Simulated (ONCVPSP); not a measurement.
# Plane-wave convergence, ONCV potential for Ra

```
Element                 : Ra
Generator               : ONCVPSP 4.0.1
Type                    : optimised norm-conserving Vanderbilt (ONCV)
Functional              : LDA (Perdew-Zunger)
Relativity              : scalar-relativistic
Frozen core             : [Xe] 4f14 5d10
Valence charge          : 10
Reference configuration : 6s2 6p6 6d1 7s1
Partial waves           : 6s+7s: rc 4.06 bohr, ncon 4, nbas 7, qcut 5.3 1/bohr, 3 projectors, debl 2 Ha; 6p: rc 3.20 bohr, ncon 4, nbas 9, qcut 3.3 1/bohr, 3 projectors, debl 2.4 Ha; 6d: rc 3.35 bohr, ncon 3, nbas 6, qcut 2.5 1/bohr, 2 projectors, debl 2.9 Ha; f scattering state at 0.24 Ha: rc 2.80 bohr, ncon 4, nbas 7, qcut 4.6 1/bohr, 2 projectors, debl 3.6 Ha
Local potential         : polynomial inside 1.75 bohr (lpopt 2, dvloc0 4 Ha)
Core correction         : Teter function fitted to the true core (icmod 2), fcfact 0.55
```

**Question.** For each optimised wave give the share of its norm inside rc, the residual kinetic energy above qcut (Ha) and the cutoffs (Ha) for errors of 10, 1, 0.1 and 0.01 mHa per electron.

**Answer.**

```json
{"wave": "6s", "norm inside rc": "0.999", "residual KE": "4.9e-11", "10 mHa": "1.9", "1 mHa": "2.5", "0.1 mHa": "3.4", "0.01 mHa": "5.3"}
{"wave": "7s", "norm inside rc": "0.371", "residual KE": "3.6e-11", "10 mHa": "1.4", "1 mHa": "3.1", "0.1 mHa": "5.8", "0.01 mHa": "7.3"}
{"wave": "s projector 3", "norm inside rc": "0.246", "residual KE": "1.7e-08", "10 mHa": "5.1", "1 mHa": "7.2", "0.1 mHa": "8.4", "0.01 mHa": "9.2"}
{"wave": "6p", "norm inside rc": "0.923", "residual KE": "1.9e-06", "10 mHa": "2.7", "1 mHa": "3.6", "0.1 mHa": "4.4", "0.01 mHa": "5.3"}
{"wave": "p projector 2", "norm inside rc": "0.198", "residual KE": "3.4e-04", "10 mHa": "3.7", "1 mHa": "4.5", "0.1 mHa": "14.4", "0.01 mHa": "33.1"}
{"wave": "p projector 3", "norm inside rc": "0.140", "residual KE": "4.0e-02", "10 mHa": "7.2", "1 mHa": "18.2", "0.1 mHa": "40.2", "0.01 mHa": "44.5"}
{"wave": "6d", "norm inside rc": "0.354", "residual KE": "5.5e-04", "10 mHa": "2.0", "1 mHa": "2.9", "0.1 mHa": "5.8", "0.01 mHa": "11.8"}
{"wave": "d projector 2", "norm inside rc": "0.163", "residual KE": "6.1e-01", "10 mHa": "4.9", "1 mHa": "6.7", "0.1 mHa": "13.5", "0.01 mHa": "16.6"}
{"wave": "f projector 1", "norm inside rc": "0.303", "residual KE": "1.5e-03", "10 mHa": "8.8", "1 mHa": "12.2", "0.1 mHa": "24.8", "0.01 mHa": "32.3"}
{"wave": "f projector 2", "norm inside rc": "0.160", "residual KE": "1.9e-01", "10 mHa": "29.6", "1 mHa": "34.9", "0.1 mHa": "44.8", "0.01 mHa": "67.0"}
```

The occupied waves need 3.6 Ha and 5.8 Ha for 1 and 0.1 mHa. The cutoffs count occupied waves only; projector 2 of the f channel, the hardest unoccupied one, needs 35 Ha at the loose tolerance. 2 of 4 tests not solved or not reliable.

The ONCVPSP run behind this needed 5.2 s of wall time on one thread (processor not recorded).
